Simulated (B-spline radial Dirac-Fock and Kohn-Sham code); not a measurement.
Form factor and incoherent scattering function of Md³⁴⁺

System: Md³⁴⁺ in the configuration [Kr] 4d10 4f14 5s2 5p5.

The run's input, task.json:

```json
{"items": [{
  "Z": 101,
  "q": 34,
  "cfg": [[1, 0, 2], [2, 0, 2], [2, 1, 6], [3, 0, 2], [3, 1, 6], [3, 2, 10], [4, 0, 2], [4, 1, 6], [4, 2, 10], [4, 3, 14], [5, 0, 2], [5, 1, 5]],
  "A": 258,
  "rrms": 5.8921,
  "do": ["scatter"],
  "s": [0.0, 0.04, 0.05, 0.06, 0.08, 0.1, 0.13, 0.16, 0.21, 0.26, 0.33, 0.42, 0.54, 0.69, 0.88, 1.12, 1.42, 1.81, 2.31, 2.95, 3.75, 4.78, 6.09],
  "pz": [0, 0.1, 0.2, 0.3, 0.4, 0.5, 0.6, 0.8, 1.0, 1.2, 1.4, 1.6, 1.8, 2.0, 2.5, 3.0, 4.0, 5.0, 7.0, 10.0, 15.0, 20.0, 30.0, 40.0, 60.0, 100.0],
  "hv_scatter": [1000, 2000, 8047.8, 10000, 17479.3, 20000, 100000, 200000]
}]}
```

Command: `python xray_run.py task.json out`

These are calculated numbers from a radial finite-basis atomic code; the model is configuration-average Dirac-Fock orbitals. f₀ is the Fourier transform of the spherical electron density, S the Waller-Hartree incoherent function, and s = sin θ/λ.

```tsv
s (Å⁻¹)	f₀	S
0	67.000	0.000
0.04	66.930	0.061
0.05	66.890	0.094
0.06	66.842	0.136
0.08	66.719	0.241
0.1	66.562	0.374
0.13	66.263	0.626
0.16	65.890	0.938
0.21	65.109	1.579
0.26	64.141	2.352
0.33	62.507	3.612
0.42	60.002	5.440
0.54	56.155	8.062
0.69	50.938	11.395
0.88	44.364	15.472
1.12	36.961	20.155
1.42	29.616	25.089
1.81	22.833	30.388
2.31	17.451	36.235
2.95	13.847	42.602
3.75	11.117	48.427
4.78	8.193	53.140
6.09	5.869	56.979
```

f₀ starts at the number of electrons, 67, and has fallen to half at s ≈ 1.26 Å⁻¹. The sum of ⟨r²⟩ over the electrons is 5.978 bohr².
